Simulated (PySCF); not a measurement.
# Correlation energy of Ga⁻ (gallium, charge -1)

[Ar] 3d10 4s2 4p2, high-spin 3P determinant. Computed with PySCF 2.14 in aug-cc-pVTZ-DK (7s6p4d2f, 59 functions), with scalar relativity by spin-free X2C-1e. Frozen: [Ar] 3d10; 4 electrons correlated.

```
  level  correlation energy (mhartree)
   CCSD                         -58.61
    (T)                          -2.32
CCSD(T)                         -60.93
  CCSDT                         -61.63
```

Diagnostics: T1 = 0.014, D1 = 0.0332, largest double amplitude 0.078.

Question: Is a single reference adequate?

Answer: Mostly. T1 lies below 0.03, but a double amplitude of this size points to a near-degeneracy that CCSD handles and MP2 describes poorly.
